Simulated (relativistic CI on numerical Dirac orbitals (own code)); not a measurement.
## Sensitivity of the levels of Mt⁹¹⁺ to α and to the nuclear radius

Computed by Dirac-Coulomb-Breit CI, orbitals from a KLI potential per configuration, derivatives by finite differences, unscaled Slater integrals, QED left out (own radial code, finite nucleus).

CI space (outside the closed core [Ne]): 3s²3p⁶, 3s²3p⁵3d, 3s3p⁶3d, 3s²3p⁵4s, 3p⁶3d², 3p⁵3d³, 3p⁵3d²4s. Double excitations out of closed p, d and f shells are left out; levels of such configurations are missing from the list, as are those of other unlisted configurations, and high levels can miss mixing partners.

With x = (α/α₀)² − 1 an excitation energy changes as ω = ω₀ + qx; K = 2q/ω₀ is the relative enhancement. Terms are leading LS components, so labels can repeat. The field-shift factor is F = δν/δ⟨r²⟩ for the transition from the lowest level.

Lowest level 3s²3p⁶ ¹S0.

```csv
Level,ω₀ (cm⁻¹),q (cm⁻¹),F (GHz/fm²)
3s²3p⁵3d ³P°0,3243314,427500,616
3s²3p⁵3d ³P°1,3411143,431100,626
3s²3p⁵3d ³F°3,3419206,393500,620
3s²3p⁵3d ³D°2,3487288,417200,625
3s²3p⁵3d ³F°4,7083733,4.343e+06,1460
3s²3p⁵3d ¹D°2,7167594,4.366e+06,1460
3s²3p⁵3d ³D°3,7309219,4.37e+06,1470
3s²3p⁵3d ¹P°1,7697038,4.411e+06,1460
3s²3p⁵3d ³F°2,23560419,3.474e+07,-51400
3s²3p⁵3d ³D°1,24085313,3.493e+07,-51600
3s3p⁶3d ³D1,27037284,3.554e+07,-260000
3s3p⁶3d ³D2,27140828,3.557e+07,-261000
3s²3p⁵3d ³P°2,27361619,3.877e+07,-50600
3s²3p⁵3d ³F°3,27423723,3.876e+07,-50600
3s3p⁶3d ³D3,30792595,3.95e+07,-260000
3s3p⁶3d ¹D2,30996663,3.959e+07,-260000
3s²3p⁵4s ³P°2,43967093,-1.156e+07,105000
3s²3p⁵4s ¹P°1,44025216,-1.153e+07,105000
3p⁶3d² ³F2,54306974,7.114e+07,-521000
3p⁶3d² ³P0,54659972,7.12e+07,-521000
3p⁵3d³ ³D°2,57596466,7.154e+07,-520000
3p⁵3d³ ³P°1,57703535,7.157e+07,-520000
3p⁵3d³ ³F°3,57719801,7.153e+07,-520000
```

At this charge energies of transitions that change n are usually good to better than 1 %, and those within a shell (Δn = 0) to a few per cent.

Task: Which transition from the lowest level has the largest |K|?

Result: 3s²3p⁵3d ³F°2 at 23560419 cm⁻¹, K = 2.95.
